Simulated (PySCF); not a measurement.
Mapped SMILES: `[O:1]=[S:2](=[O:3])([O-:4])[c:5]1[cH:6][cH:7][cH:8][cH:9][n:10]1` (H(Xn): hydrogen on atom n).

Geometry: GFN2-xTB; GIAO absolute shieldings from PySCF 2.14, gas phase, non-relativistic, averaged over equivalent atoms.

At PBE0/pcSseg-0 (102 basis functions, 14 s wall time on 1 thread of an Arm Neoverse V2, shared host):
```
   atoms  σ (ppm)
O1/O3/O4    120.5
      S2    172.7
      C5      4.7
      C9     36.1
      C7     53.9
      C6     65.5
      C8     67.1
     N10   -115.1
   H(C9)    24.31
   H(C6)    24.89
   H(C7)    25.91
   H(C8)    26.56
```

Question: Estimate the result of repeating the calculation with WP04/ANO-RCC-VDZP.

Answer: 
```json
{"atoms": "O1/O3/O4", "σ at WP04/ANO-RCC-VDZP": "114.8", "change": "-5.7"}
{"atoms": "S2", "σ at WP04/ANO-RCC-VDZP": "257.6", "change": "+84.9"}
{"atoms": "C5", "σ at WP04/ANO-RCC-VDZP": "2.5", "change": "-2.2"}
{"atoms": "C9", "σ at WP04/ANO-RCC-VDZP": "35.1", "change": "-1.0"}
{"atoms": "C7", "σ at WP04/ANO-RCC-VDZP": "50.0", "change": "-3.9"}
{"atoms": "C6", "σ at WP04/ANO-RCC-VDZP": "59.9", "change": "-5.6"}
{"atoms": "C8", "σ at WP04/ANO-RCC-VDZP": "64.9", "change": "-2.2"}
{"atoms": "N10", "σ at WP04/ANO-RCC-VDZP": "-79.2", "change": "+35.9"}
{"atoms": "H(C9)", "σ at WP04/ANO-RCC-VDZP": "23.63", "change": "-0.68"}
{"atoms": "H(C6)", "σ at WP04/ANO-RCC-VDZP": "23.49", "change": "-1.40"}
{"atoms": "H(C7)", "σ at WP04/ANO-RCC-VDZP": "24.81", "change": "-1.10"}
{"atoms": "H(C8)", "σ at WP04/ANO-RCC-VDZP": "25.46", "change": "-1.10"}
```

The largest change is at S2 (sulfonyl sulfur). Cost: 164 basis functions, 53 s wall time on 1 thread of an Arm Neoverse V2, shared host. The order of the carbon signals is the same at both levels.
